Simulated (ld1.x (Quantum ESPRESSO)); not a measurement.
Th (Z = 90): what ld1.x (Quantum ESPRESSO) 7.5 does with a changed input

Command:

```bash
ld1.x < Th.in > Th.out
```

Input:

```
&input
   title='Th', zed=90., rel=1, dft='PBESOL', iswitch=3,
   config='[Rn] 5f1 6d1 7s2 7p0',
   nld=4, rlderiv=3.55, eminld=-5.0, emaxld=5.0, deld=0.02
 /
 &inputp
   pseudotype=2, tm=.false., lloc=3,
   nlcc=.false.,
   file_pseudopw='Th.UPF', file_wfcaegen='ae.wfc', file_wfcncgen='nc.wfc', file_beta='beta', file_chi='chi'
 /
4
6S  1  0   2.00   0.00  2.55  2.55  0.0
6P  2  1   6.00   0.00  3.00  3.00  0.0
5F  4  3   1.00   0.00  1.65  1.65  0.0
6D  3  2   1.00   0.00  3.25  3.25  0.0
 &test
   configts(1)='5f1 6s2 6p6 6d1 7s2 7p0'
 /
```

Output:

```
Program LD1 v.7.5

 %%%%%%%%%%%%%%%%%%%%%%%%%%%%%%%%%%%%%%%%%%%%%%%%%%%%%%%%%%%%%%%%%%%%%%%%%%%%%%
     Error in routine ld1_setup (4):
     mismatch between lloc and l of the wavefunction chosen for local potential
 %%%%%%%%%%%%%%%%%%%%%%%%%%%%%%%%%%%%%%%%%%%%%%%%%%%%%%%%%%%%%%%%%%%%%%%%%%%%%%

     stopping ...
```

Question: This input was made by a single change from one that runs to its end. What was changed?

Answer: The change: lloc set to 3 without reordering the list of waves. The program refuses the input: "ld1_setup: mismatch between lloc and l of the wavefunction chosen for local potential".
